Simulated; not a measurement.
Results of a calculation; reference values are marked as such.
These are the eigenvalues of the occupied orbitals of an atom or ion with whole-number occupations (hartree). Code: a radial shooting solver on a logarithmic mesh with Libxc functionals. Model: Dirac Kohn-Sham, exchange-only B88, spin-unpolarised, spherical densities, finite nucleus; Fermi nuclear charge, rms radius of each element as measured or else 0.836 A^(1/3) + 0.57 fm.

1s1/2: -5269.061
2s1/2: -1150.711
2p1/2: -1120.732
2p3/2: -915.5286
3s1/2: -413.8756
3p1/2: -400.5493
3p3/2: -349.8539
3d3/2: -329.8737
3d5/2: -319.8064
4s1/2: -205.7823
4f5/2: -160.1355

Which element is it, and in what charge state? The configuration may be excited. Open shells, if any, fill j = l - 1/2 first.

Answer. Z = 99, einsteinium, charge +69: Es69+ in [Ar] 3d9 4s2 4f1. The list shows which subshells hold electrons but not how many an open one holds; the 1s level, -5269.1 hartree, gives Z - s = 102.7 by -(Z - s)^2/2, which with screening and relativity narrows Z to a few neighbours, and the depths of the outer levels then fix element, charge and occupations together.

Timing: the calculation behind this took 0.09 s (wall time) on one thread (processor not recorded).
